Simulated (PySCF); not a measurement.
Isomers of C7H13NSi, one conformer each; single-point electronic energies without zero-point terms and without any empirical dispersion term.

All values: PBE0/pcSseg-1 (PySCF, non-relativistic), each on one gas-phase PBE0-D3(BJ)/def2-SVP geometry that isn't relaxed in the solvent. The solvent is an IEF-PCM continuum (Bondi radii, 1.10 Å for H, scaled by 1.2). The model holds no explicit solvent molecules, cavitation or dispersion.

```
                          isomer  relative energy, gas (kcal/mol)  dipole (D)
        `n1([SiH3])c(C)cc(CC)c1`                              0.0        1.27
 `C#C[C@@H]1C[Si@@H](N)C[C@H]1C`                             24.8        1.71
`C#C[C@@H]1C[Si@@H](N)C[C@@H]1C`                             26.1        1.69
 `C#C[C@@H]1C[Si@H](N)C[C@@H]1C`                             26.2        1.75
        `C1C/C(=C\C[SiH2]N)C1=C`                             31.5        0.83
       `C=C(C)/C=N\[SiH2]C(=C)C`                             39.8        2.22
      `[SiH2](C(=C)C1CC1)/N=C\C`                             43.9        1.71
           `CC#C[Si]1(N(C)C)CC1`                             53.6        1.72
```

How do the relative energies look in tetrahydrofuran (ε = 7.426)?

```json
{"isomer": "`n1([SiH3])c(C)cc(CC)c1`", "relative energy, solvent (kcal/mol)": "0.0", "E(solvent) − E(gas) (kcal/mol)": "-2.8", "dipole in solvent (D)": "1.63"}
{"isomer": "`C#C[C@@H]1C[Si@@H](N)C[C@H]1C`", "relative energy, solvent (kcal/mol)": "22.6", "E(solvent) − E(gas) (kcal/mol)": "-5.0", "dipole in solvent (D)": "2.17"}
{"isomer": "`C#C[C@@H]1C[Si@@H](N)C[C@@H]1C`", "relative energy, solvent (kcal/mol)": "23.9", "E(solvent) − E(gas) (kcal/mol)": "-5.1", "dipole in solvent (D)": "2.14"}
{"isomer": "`C#C[C@@H]1C[Si@H](N)C[C@@H]1C`", "relative energy, solvent (kcal/mol)": "24.0", "E(solvent) − E(gas) (kcal/mol)": "-4.9", "dipole in solvent (D)": "2.17"}
{"isomer": "`C1C/C(=C\\C[SiH2]N)C1=C`", "relative energy, solvent (kcal/mol)": "30.6", "E(solvent) − E(gas) (kcal/mol)": "-3.7", "dipole in solvent (D)": "0.97"}
{"isomer": "`C=C(C)/C=N\\[SiH2]C(=C)C`", "relative energy, solvent (kcal/mol)": "38.9", "E(solvent) − E(gas) (kcal/mol)": "-3.7", "dipole in solvent (D)": "2.81"}
{"isomer": "`[SiH2](C(=C)C1CC1)/N=C\\C`", "relative energy, solvent (kcal/mol)": "43.0", "E(solvent) − E(gas) (kcal/mol)": "-3.7", "dipole in solvent (D)": "2.23"}
{"isomer": "`CC#C[Si]1(N(C)C)CC1`", "relative energy, solvent (kcal/mol)": "53.0", "E(solvent) − E(gas) (kcal/mol)": "-3.5", "dipole in solvent (D)": "2.15"}
```

The order is unchanged. Conformers: `[CH3:1][CH2:2][c:3]1[cH:4][c:5]([CH3:6])[n:7]([SiH3:8])[cH:9]1` with C1–C2–C3–C4 -68°; `[CH:1]#[C:2][C@@H:3]1[CH2:4][Si@@H:5]([NH2:6])[CH2:7][C@H:8]1[CH3:9]` with C4–Si5–N6–H -67° and 159°, C2–C3–C4–Si5 -166°, C3–C4–Si5–N6 -96°, C4–Si5–C7–C8 9°, Si5–C7–C8–C9 -160°; `[CH:1]#[C:2][C@@H:3]1[CH2:4][Si@@H:5]([NH2:6])[CH2:7][C@@H:8]1[CH3:9]` with C4–Si5–N6–H 163° and -64°, C2–C3–C4–Si5 -165°, C3–C4–Si5–N6 -102°, C4–Si5–C7–C8 15°, Si5–C7–C8–C9 84°; `[CH:1]#[C:2][C@@H:3]1[CH2:4][Si@H:5]([NH2:6])[CH2:7][C@@H:8]1[CH3:9]` with C4–Si5–N6–H 61° and -164°, C2–C3–C4–Si5 -163°, C3–C4–Si5–N6 125°, C4–Si5–C7–C8 18°, Si5–C7–C8–C9 83°; `[CH2:1]=[C:2]1[CH2:3][CH2:4]/[C:5]1=[CH:6]\[CH2:7][SiH2:8][NH2:9]` with C5–C6–C7–Si8 94°, C6–C7–Si8–N9 -53°, C7–Si8–N9–H -167° and 57°; `[CH2:1]=[C:2]([CH3:3])/[CH:4]=[N:5]\[SiH2:6][C:7](=[CH2:8])[CH3:9]` with C1–C2–C4–N5 -38°, C4–N5–Si6–C7 98°, N5–Si6–C7–C8 -1°; `[CH2:1]=[C:2]([SiH2:3]/[N:4]=[CH:5]\[CH3:6])[CH:7]1[CH2:8][CH2:9]1` with C1–C2–Si3–N4 11°, C2–Si3–N4–C5 144°, C1–C2–C7–C8 155°; `[CH3:1][C:2]#[C:3][Si:4]1([N:5]([CH3:6])[CH3:7])[CH2:8][CH2:9]1` with C3–Si4–N5–C6 -81°. The gains span 2.3 kcal/mol, the gas-phase energies 53.6 kcal/mol.

Run times: 16 timed runs behind this (PBE0/pcSseg-1 NMR shielding; inputs of 22 atoms) took 34 to 99 s of wall time each (median 57 s), on one thread of various Arm Neoverse and Intel Xeon processors. The hosts were shared, so the times are rough.
